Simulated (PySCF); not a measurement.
A ladder of Hamiltonians for No¹⁰⁰⁺ (nobelium, charge +100)

Occupied: 1s1/2. Hartree-Fock calculated with PySCF 2.14 in an even-tempered Gaussian basis (15 s from 37 bohr⁻², ratio 2.7; 13 p from 45 bohr⁻², ratio 2.7), Gaussian nucleus throughout. NR is non-relativistic, sf-X2C the spin-free one-electron X2C Hamiltonian, X2C adds the bare one-electron spin-orbit term, X2C-SNSO screens it by Boettger's factors, DC is four-component Dirac-Coulomb, and the Gaunt and Breit terms are added at first order (total energies over the DC spinors, levels after relaxing the spinors in that mean field). QED terms are absent. Levels marked empty are virtual spinors of this ion.

| Hamiltonian | E (hartree) |
| --- | --- |
| NR | -10338.5487 |
| sf-X2C | -12341.2936 |
| X2C | -12341.2936 |
| X2C-SNSO | -12341.2936 |
| DC | -12351.5182 |
| DC+Gaunt | -12334.1385 |
| DC+Breit | -12334.1385 |

| level (eV) | NR | sf-X2C | X2C | X2C-SNSO | DC | DC+Gaunt | DC+Breit |
| --- | --- | --- | --- | --- | --- | --- | --- |
| 1s1/2 | -139798.9 | -166633.9 | -166633.9 | -166633.9 | -166910.3 | -166440.1 | -166440.1 |
| 2s1/2 (empty) | -34285.4 | -42698.8 | -42698.8 | -42698.8 | -42738.7 | -42680.6 | -42688.0 |
| 2p1/2 (empty) | -34095.8 | -36986.7 | -42485.8 | -42407.8 | -42407.9 | -42288.7 | -42302.3 |
| 2p3/2 (empty) | -34095.8 | -36986.7 | -35264.5 | -35279.5 | -35296.5 | -35248.9 | -35262.7 |
| 3s1/2 (empty) | -15147.4 | -18049.8 | -18049.8 | -18049.8 | -18061.1 | -18045.3 | -18047.5 |

Problem. How large are the two-electron picture-change error of X2C and the Breit correction in the total energy?

Solution. X2C-1e lies 10.2245 hartree above Dirac-Coulomb; Gaunt adds 17.3797 and the full Breit term 17.3797 hartree.

```
interval (eV)   X2C  X2C-SNSO    DC  DC+Gaunt  DC+Breit
2p3/2 − 2p1/2  7221      7128  7111      7040      7040
```

Weight of the small component: 1s1/2 0.164, 2s1/2 0.0418, 2p1/2 0.0418, 2p3/2 0.0347, 3s1/2 0.0178.

Koopmans' value for the highest occupied level at DC+Breit: 166440.1 eV, against an ionisation energy of 166050 ± 7 eV (theoretical estimate listed by NIST; NIST Atomic Spectra Database, ionization energies); the former lacks relaxation, correlation, QED and recoil.

The whole ladder took 61 s of wall time on 1 thread of Neoverse-N1 (shared host), launched as `OMP_NUM_THREADS=1 python relrun2.py TASK.json OUT` (a driver that calls PySCF for each Hamiltonian).
